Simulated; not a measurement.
The numbers below are computed, except where a source is named.
Lr71+, 32 electrons, occupied as [Ar] 3d10 4s2 4p2.

Code: a radial shooting solver on a logarithmic mesh with Libxc functionals. Model: Dirac Kohn-Sham, BLYP, spin-unpolarised, spherical densities, finite nucleus; open shells fill j = l - 1/2 first; Fermi nuclear charge, rms radius 5.95 fm (estimated from 0.836 A^(1/3) + 0.57 fm).

Energy parts (hartree):
part                       energy
total                 -33028.2462
kinetic                44843.3476
electron-nucleus      -82344.1305
Hartree                 4875.2715
exchange-correlation    -402.7349

Orbitals (lengths in bohr, moments of r in powers of bohr; r(max) is where P^2 peaks):
orbital  occ.  eigenvalue (hartree)  <1/r>      <r^2>    r(max)
1s1/2       2             -5809.692  152.6  0.0001871  0.006496
2s1/2       2             -1275.248  39.80   0.002689   0.04042
2p1/2       2             -1243.141  39.94   0.001792   0.02768
2p3/2       4             -991.0820  26.07   0.002933   0.03814
3s1/2       2             -453.6972  14.51    0.01702    0.1141
3p1/2       2             -439.1434  14.45    0.01500    0.1046
3p3/2       4             -376.9356  10.76    0.02044    0.1244
3d3/2       4             -355.0551  10.62    0.01498   0.09440
3d5/2       6             -343.1625  9.980    0.01637   0.09943
4s1/2       2             -223.3735  6.946    0.06568    0.2402
4p1/2       2             -216.8406  6.879    0.06304    0.2337
4p3/2       0             -194.8188  5.570    0.07851    0.2638

The highest occupied level is 4p1/2 at -5900.5 eV. For comparison, the ionisation energy in NIST's Atomic Spectra Database is 5920 eV (theoretical). In exact Kohn-Sham theory the highest level is minus the ionisation energy, but local and semilocal functionals leave it too shallow, through self-interaction and a potential that decays too fast; potentials with the right tail come closer. The electron density at the nucleus is 1.577e+07 e/bohr^3. Summed over all electrons, <r^2> = 0.5824 bohr^2, which gives a Langevin (diamagnetic) susceptibility term of -0.461 x 10^-6 cm^3/mol. The density falls to 0.001 e/bohr^3 at r = 0.63 bohr.

Beside tabulated values, note that spin-unpolarised runs miss the spin-polarisation part of the exchange energy of open shells.

Time and hardware: the run behind this took 0.08 s (wall time) on one thread (processor not recorded).
